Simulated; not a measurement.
# Nudged elastic band run: F₃H₄W

Input file:

```yaml
crystal:
  periodic: [false, false, false]
  atoms:
    - { symbol: W, position_ang: [0.083611, 0.608037, 0.338742] }
    - { symbol: F, position_ang: [0.444865, 1.423283, 1.981518] }
    - { symbol: H, position_ang: [1.370465, -0.269325, -0.327248] }
    - { symbol: F, position_ang: [0.132008, 1.907373, -1.008029] }
    - { symbol: H, position_ang: [-1.541706, 0.219324, 0.057856] }
    - { symbol: H, position_ang: [-0.211907, -1.626489, 1.155104] }
    - { symbol: H, position_ang: [-0.259963, -1.006002, -0.236702] }
    - { symbol: F, position_ang: [-0.017372, -1.126201, 1.958759] }
magnetization:
  spin_polarized: true
  initial_magnetization: 1
basis:
  gaussian: { orbitals: def2-SVP }
hamiltonian:
  xc: pbe
  dispersion: d4
neb:
  order_check: false
  images: 7
  f_tol: 0.05
  max_iterations: 60
  final_atoms:
    - { symbol: W, position_ang: [0.14340156, 0.35120458, 0.86098902] }
    - { symbol: F, position_ang: [0.59896277, -1.28396549, 1.73429785] }
    - { symbol: H, position_ang: [1.30723484, -0.10165593, -0.30256738] }
    - { symbol: F, position_ang: [-0.47264106, 1.59639845, -0.448095] }
    - { symbol: H, position_ang: [-0.77629909, -0.89186125, -0.33022676] }
    - { symbol: H, position_ang: [-1.46045816, -0.23129438, 0.88756162] }
    - { symbol: H, position_ang: [0.00830976, -0.85581955, -0.66763222] }
    - { symbol: F, position_ang: [0.65149038, 1.54699357, 2.18567287] }
  initial_path:
    images:
      - { positions_ang: [[0.083611, 0.608037, 0.338742], [0.444865, 1.423283, 1.981518], [1.370465, -0.269325, -0.327248], [0.132008, 1.907373, -1.008029], [-1.541706, 0.219324, 0.057856], [-0.211907, -1.626489, 1.155104], [-0.259963, -1.006002, -0.236702], [-0.017372, -1.126201, 1.958759]] }
      - { positions_ang: [[0.04179071, 0.42382472, 0.26136093], [0.4001806, 1.17414812, 1.99212868], [1.42743653, -0.30627543, -0.29179665], [0.13645895, 1.83755931, -0.88128377], [-1.59770237, 0.20436861, 0.10436151], [-0.23411657, -1.66043739, 0.99688339], [-0.28751501, -0.90046116, -0.57866945], [0.11346815, -0.64272678, 2.31701537]] }
      - { positions_ang: [[-2.958e-05, 0.23961243, 0.18397985], [0.3554962, 0.92501323, 2.00273935], [1.48440807, -0.34322586, -0.25634531], [0.1409099, 1.76774562, -0.75453853], [-1.65369873, 0.18941323, 0.15086702], [-0.25632614, -1.69438577, 0.83866278], [-0.31506702, -0.79492031, -0.9206369], [0.2443083, -0.15925256, 2.67527174]] }
      - { positions_ang: [[-0.04184987, 0.05540015, 0.10659878], [0.31081181, 0.67587835, 2.01335003], [1.5413796, -0.38017629, -0.22089396], [0.14536085, 1.69793194, -0.6277933], [-1.7096951, 0.17445784, 0.19737252], [-0.27853572, -1.72833416, 0.68044217], [-0.34261902, -0.68937947, -1.26260435], [0.37514845, 0.32422166, 3.03352811]] }
      - { positions_ang: [[-0.08367016, -0.12881214, 0.02921771], [0.26612741, 0.42674346, 2.02396071], [1.59835113, -0.41712673, -0.18544262], [0.1498118, 1.62811825, -0.50104807], [-1.76569146, 0.15950245, 0.24387803], [-0.30074529, -1.76228255, 0.52222156], [-0.37017103, -0.58383863, -1.6045718], [0.5059886, 0.80769588, 3.39178448]] }
      - { positions_ang: [[-0.02690223, -0.00880796, 0.23716054], [0.34933625, -0.00093377, 1.95154499], [1.52557206, -0.33825903, -0.21472381], [-0.00580141, 1.6201883, -0.4878098], [-1.51834337, -0.10333847, 0.10035183], [-0.59067351, -1.37953551, 0.61355658], [-0.27555083, -0.65183386, -1.3703369], [0.54236405, 0.9925203, 3.09025658]] }
      - { positions_ang: [[0.0298657, 0.11119622, 0.44510337], [0.43254509, -0.42861101, 1.87912928], [1.45279299, -0.25939133, -0.244005], [-0.16141463, 1.61225835, -0.47457154], [-1.27099528, -0.3661794, -0.04317436], [-0.88060172, -0.99678847, 0.70489159], [-0.18093064, -0.71982909, -1.13610201], [0.57873949, 1.17734472, 2.78872867]] }
      - { positions_ang: [[0.08663363, 0.2312004, 0.6530462], [0.51575393, -0.85628825, 1.80671356], [1.38001391, -0.18052363, -0.27328619], [-0.31702785, 1.6043284, -0.46133327], [-1.02364719, -0.62902032, -0.18670056], [-1.17052994, -0.61404143, 0.79622661], [-0.08631044, -0.78782432, -0.90186712], [0.61511494, 1.36216915, 2.48720077]] }
      - { positions_ang: [[0.14340156, 0.35120458, 0.86098902], [0.59896277, -1.28396549, 1.73429785], [1.30723484, -0.10165593, -0.30256738], [-0.47264106, 1.59639845, -0.448095], [-0.77629909, -0.89186125, -0.33022676], [-1.46045816, -0.23129438, 0.88756162], [0.00830976, -0.85581955, -0.66763222], [0.65149038, 1.54699357, 2.18567287]] }
```

Command:

```bash
$ dft run input.yaml --threads 4 --pin off --max-ram 5120MiB --backend cpu --events-out ev --progress --plain --runs-dir out
```

Output, in part (warnings, iteration lines):

```
NEB end point (image 0): max|allowed force component| = 2.300e-2 eV/Å (the criterion of neb.relax_end_points is 1.000e-2)
NEB end point (image 8): max|allowed force component| = 7.342e-3 eV/Å (the criterion of neb.relax_end_points is 1.000e-2)
NEB iter   1: max|band force component| = 2.958e1 eV/Å  barrier→ = 14.5606 eV  barrier← = 15.5410 eV  Δτ_max = 0.2000 Å  (2187 SCF iters)
NEB iter   2: max|band force component| = 7.510e0 eV/Å  barrier→ = 10.2840 eV  barrier← = 11.2644 eV  Δτ_max = 0.2000 Å  (537 SCF iters)
NEB iter   3: max|band force component| = 6.292e0 eV/Å  barrier→ = 8.6337 eV  barrier← = 9.6141 eV  Δτ_max = 0.2000 Å  (362 SCF iters)
NEB iter   4: max|band force component| = 6.221e0 eV/Å  barrier→ = 6.8006 eV  barrier← = 7.7810 eV  Δτ_max = 0.2000 Å  (359 SCF iters)
NEB iter   5: max|band force component| = 3.120e0 eV/Å  barrier→ = 4.9556 eV  barrier← = 5.9360 eV  Δτ_max = 0.1997 Å  (333 SCF iters)
NEB iter   6: max|band force component| = 3.704e0 eV/Å  barrier→ = 4.4487 eV  barrier← = 5.4291 eV  Δτ_max = 0.1016 Å  (368 SCF iters)
NEB iter   7: max|band force component| = 2.064e0 eV/Å  barrier→ = 4.2471 eV  barrier← = 5.2275 eV  Δτ_max = 0.0987 Å  (340 SCF iters)
NEB iter   8: max|band force component| = 1.224e0 eV/Å  barrier→ = 4.1415 eV  barrier← = 5.1219 eV  Δτ_max = 0.1987 Å  (309 SCF iters)
NEB iter   9: max|band force component| = 3.272e0 eV/Å  barrier→ = 4.1222 eV  barrier← = 5.1025 eV  Δτ_max = 0.0993 Å  (328 SCF iters)
NEB iter  10: max|band force component| = 1.053e0 eV/Å  barrier→ = 4.1111 eV  barrier← = 5.0915 eV  Δτ_max = 0.2000 Å  (313 SCF iters)
NEB iter  11: max|band force component| = 1.277e0 eV/Å  barrier→ = 4.0960 eV  barrier← = 5.0764 eV  Δτ_max = 0.1009 Å  (328 SCF iters)
NEB iter  12: max|band force component| = 1.113e0 eV/Å  barrier→ = 4.0835 eV  barrier← = 5.0638 eV  Δτ_max = 0.1049 Å  (303 SCF iters)
NEB iter  13: max|band force component| = 4.443e-1 eV/Å  barrier→ = 4.0732 eV  barrier← = 5.0536 eV  CI = image 4  Δτ_max = 0.2000 Å  (301 SCF iters)
NEB iter  14: max|band force component| = 5.630e-1 eV/Å  barrier→ = 4.0508 eV  barrier← = 5.0312 eV  CI = image 4  Δτ_max = 0.1014 Å  (301 SCF iters)
NEB iter  15: max|band force component| = 3.293e-1 eV/Å  barrier→ = 4.0406 eV  barrier← = 5.0209 eV  CI = image 4  Δτ_max = 0.1011 Å  (285 SCF iters)
NEB iter  16: max|band force component| = 2.724e-1 eV/Å  barrier→ = 4.0331 eV  barrier← = 5.0135 eV  CI = image 4  Δτ_max = 0.1011 Å  (293 SCF iters)
NEB iter  17: max|band force component| = 2.984e-1 eV/Å  barrier→ = 4.0290 eV  barrier← = 5.0094 eV  CI = image 4  Δτ_max = 0.0503 Å  (290 SCF iters)
NEB iter  18: max|band force component| = 2.706e-1 eV/Å  barrier→ = 4.0284 eV  barrier← = 5.0088 eV  CI = image 4  Δτ_max = 0.0503 Å  (275 SCF iters)
NEB iter  19: max|band force component| = 2.766e-1 eV/Å  barrier→ = 4.0274 eV  barrier← = 5.0078 eV  CI = image 4  Δτ_max = 0.1019 Å  (275 SCF iters)
NEB iter  20: max|band force component| = 2.711e-1 eV/Å  barrier→ = 4.0242 eV  barrier← = 5.0046 eV  CI = image 4  Δτ_max = 0.1018 Å  (284 SCF iters)
NEB iter  21: max|band force component| = 4.111e-1 eV/Å  barrier→ = 4.0237 eV  barrier← = 5.0041 eV  CI = image 4  Δτ_max = 0.0505 Å  (290 SCF iters)
NEB iter  22: max|band force component| = 3.070e-1 eV/Å  barrier→ = 4.0259 eV  barrier← = 5.0062 eV  CI = image 4  Δτ_max = 0.0504 Å  (280 SCF iters)
NEB iter  23: max|band force component| = 2.338e-1 eV/Å  barrier→ = 4.0325 eV  barrier← = 5.0129 eV  CI = image 4  Δτ_max = 0.1019 Å  (292 SCF iters)
NEB iter  24: max|band force component| = 4.127e-1 eV/Å  barrier→ = 4.0459 eV  barrier← = 5.0262 eV  CI = image 4  Δτ_max = 0.0503 Å  (302 SCF iters)
NEB iter  25: max|band force component| = 4.690e-1 eV/Å  barrier→ = 4.0499 eV  barrier← = 5.0303 eV  CI = image 4  Δτ_max = 0.0502 Å  (298 SCF iters)
NEB iter  26: max|band force component| = 1.234e0 eV/Å  barrier→ = 4.0555 eV  barrier← = 5.0359 eV  CI = image 3  Δτ_max = 0.1006 Å  (296 SCF iters)
NEB iter  27: max|band force component| = 1.517e0 eV/Å  barrier→ = 4.1100 eV  barrier← = 5.0904 eV  CI = image 3  Δτ_max = 0.1009 Å  (327 SCF iters)
NEB iter  28: max|band force component| = 1.218e0 eV/Å  barrier→ = 4.1600 eV  barrier← = 5.1404 eV  CI = image 4  Δτ_max = 0.0998 Å  (333 SCF iters)
NEB iter  29: max|band force component| = 1.301e0 eV/Å  barrier→ = 4.1608 eV  barrier← = 5.1412 eV  CI = image 4  Δτ_max = 0.1012 Å  (315 SCF iters)
NEB iter  30: max|band force component| = 1.799e0 eV/Å  barrier→ = 4.1642 eV  barrier← = 5.1446 eV  CI = image 4  Δτ_max = 0.0505 Å  (290 SCF iters)
NEB iter  31: max|band force component| = 1.596e0 eV/Å  barrier→ = 4.1692 eV  barrier← = 5.1496 eV  CI = image 4  Δτ_max = 0.0994 Å  (277 SCF iters)
NEB iter  32: max|band force component| = 1.762e0 eV/Å  barrier→ = 4.1773 eV  barrier← = 5.1577 eV  CI = image 4  Δτ_max = 0.2000 Å  (302 SCF iters)
NEB iter  33: max|band force component| = 1.490e0 eV/Å  barrier→ = 4.2101 eV  barrier← = 5.1905 eV  CI = image 4  Δτ_max = 0.2000 Å  (305 SCF iters)
NEB iter  34: max|band force component| = 1.942e0 eV/Å  barrier→ = 4.3178 eV  barrier← = 5.2981 eV  CI = image 4  Δτ_max = 0.1010 Å  (294 SCF iters)
NEB iter  35: max|band force component| = 1.440e0 eV/Å  barrier→ = 4.2871 eV  barrier← = 5.2675 eV  CI = image 4  Δτ_max = 0.1008 Å  (316 SCF iters)
NEB iter  36: max|band force component| = 1.236e0 eV/Å  barrier→ = 4.2545 eV  barrier← = 5.2349 eV  CI = image 4  Δτ_max = 0.2000 Å  (309 SCF iters)
NEB iter  37: max|band force component| = 1.090e0 eV/Å  barrier→ = 4.2643 eV  barrier← = 5.2446 eV  CI = image 4  Δτ_max = 0.2000 Å  (304 SCF iters)
NEB iter  38: max|band force component| = 1.757e0 eV/Å  barrier→ = 4.2467 eV  barrier← = 5.2271 eV  CI = image 4  Δτ_max = 0.1941 Å  (332 SCF iters)
NEB iter  39: max|band force component| = 1.915e0 eV/Å  barrier→ = 4.0853 eV  barrier← = 5.0657 eV  CI = image 4  Δτ_max = 0.1991 Å  (322 SCF iters)
NEB iter  40: max|band force component| = 1.529e0 eV/Å  barrier→ = 4.0849 eV  barrier← = 5.0653 eV  CI = image 4  Δτ_max = 0.1965 Å  (339 SCF iters)
NEB iter  41: max|band force component| = 1.419e0 eV/Å  barrier→ = 4.0471 eV  barrier← = 5.0275 eV  CI = image 4  Δτ_max = 0.2000 Å  (292 SCF iters)
NEB iter  42: max|band force component| = 1.034e0 eV/Å  barrier→ = 4.0349 eV  barrier← = 5.0153 eV  CI = image 4  Δτ_max = 0.2000 Å  (301 SCF iters)
NEB iter  43: max|band force component| = 7.663e-1 eV/Å  barrier→ = 4.0243 eV  barrier← = 5.0047 eV  CI = image 4  Δτ_max = 0.2000 Å  (297 SCF iters)
NEB iter  44: max|band force component| = 6.314e-1 eV/Å  barrier→ = 4.0191 eV  barrier← = 4.9994 eV  CI = image 4  Δτ_max = 0.2000 Å  (305 SCF iters)
NEB iter  45: max|band force component| = 3.659e-1 eV/Å  barrier→ = 4.0164 eV  barrier← = 4.9968 eV  CI = image 4  Δτ_max = 0.1962 Å  (339 SCF iters)
NEB iter  46: max|band force component| = 5.751e-1 eV/Å  barrier→ = 4.0203 eV  barrier← = 5.0007 eV  CI = image 4  Δτ_max = 0.1016 Å  (334 SCF iters)
NEB iter  47: max|band force component| = 4.891e-1 eV/Å  barrier→ = 4.0170 eV  barrier← = 4.9974 eV  CI = image 4  Δτ_max = 0.1006 Å  (299 SCF iters)
NEB iter  48: max|band force component| = 6.938e-1 eV/Å  barrier→ = 4.0254 eV  barrier← = 5.0058 eV  CI = image 4  Δτ_max = 0.1025 Å  (298 SCF iters)
NEB iter  49: max|band force component| = 8.072e-1 eV/Å  barrier→ = 4.0172 eV  barrier← = 4.9976 eV  CI = image 4  Δτ_max = 0.1011 Å  (292 SCF iters)
NEB iter  50: max|band force component| = 6.698e-1 eV/Å  barrier→ = 4.0153 eV  barrier← = 4.9957 eV  CI = image 4  Δτ_max = 0.2000 Å  (287 SCF iters)
NEB iter  51: max|band force component| = 6.903e-1 eV/Å  barrier→ = 4.0163 eV  barrier← = 4.9967 eV  CI = image 4  Δτ_max = 0.1008 Å  (293 SCF iters)
NEB iter  52: max|band force component| = 1.021e0 eV/Å  barrier→ = 4.0323 eV  barrier← = 5.0127 eV  CI = image 4  Δτ_max = 0.0500 Å  (297 SCF iters)
NEB iter  53: max|band force component| = 1.265e0 eV/Å  barrier→ = 4.0333 eV  barrier← = 5.0137 eV  CI = image 4  Δτ_max = 0.1009 Å  (280 SCF iters)
NEB iter  54: max|band force component| = 1.457e0 eV/Å  barrier→ = 4.0319 eV  barrier← = 5.0123 eV  CI = image 4  Δτ_max = 0.2000 Å  (297 SCF iters)
NEB iter  55: max|band force component| = 3.240e0 eV/Å  barrier→ = 4.0155 eV  barrier← = 4.9959 eV  CI = image 4  Δτ_max = 0.0999 Å  (296 SCF iters)
NEB iter  56: max|band force component| = 2.733e0 eV/Å  barrier→ = 4.0136 eV  barrier← = 4.9940 eV  CI = image 4  Δτ_max = 0.2000 Å  (284 SCF iters)
NEB iter  57: max|band force component| = 1.189e0 eV/Å  barrier→ = 4.0107 eV  barrier← = 4.9910 eV  CI = image 4  Δτ_max = 0.1932 Å  (283 SCF iters)
NEB iter  58: max|band force component| = 8.437e-1 eV/Å  barrier→ = 4.0156 eV  barrier← = 4.9960 eV  CI = image 4  Δτ_max = 0.1989 Å  (307 SCF iters)
NEB iter  59: max|band force component| = 4.557e-1 eV/Å  barrier→ = 4.0060 eV  barrier← = 4.9864 eV  CI = image 4  Δτ_max = 0.1823 Å  (301 SCF iters)
NEB iter  60: max|band force component| = 7.825e-1 eV/Å  barrier→ = 4.0063 eV  barrier← = 4.9867 eV  CI = image 4  Δτ_max = 0.1005 Å  (300 SCF iters)
Error: NEB band did not converge after 60 iterations: max|band force component| = 7.82e-1 eV/Å (threshold 5.0e-2); raise `neb.max_iterations` in a new run, which can start from the last band evaluated (`neb.initial_path`, with `crystal.atoms` and `neb.final_atoms` set to its first and last images), …
```

The run ended unconverged. The band didn't meet its force threshold, so its energies are provisional: the largest band force was still 0.78 eV/Å, and over the last iterations the top stayed at 4.02 eV. Neighbouring images lie up to 3.1 Å apart, so the band is torn or far too coarse. Inner images lie below an end point, which means an intermediate or an end that isn't the lowest structure nearby.

Final band (atoms are numbered from 1 in the order of the input):

```
image  path coordinate (Å)  energy (kJ/mol)  H6–F8 (Å)  W1–H6 (Å)
    0                 0.00              0.0       0.97       2.40
    1                 1.41            -26.3       1.93       1.95
    2                 2.83              5.1       1.52       1.97
    3                 4.27             57.2       0.95       2.45
    4                 5.73            386.5       2.52       1.70
    5                 8.78            -61.5       2.72       1.96
    6                11.83            -24.6       2.51       1.72
    7                14.88             13.5       3.53       1.80
    8                17.93            -94.6       3.05       1.71
```

Run time: 12 min on 4 threads of Arm Neoverse V2, with other jobs on the host, peak memory 0.24 GiB.
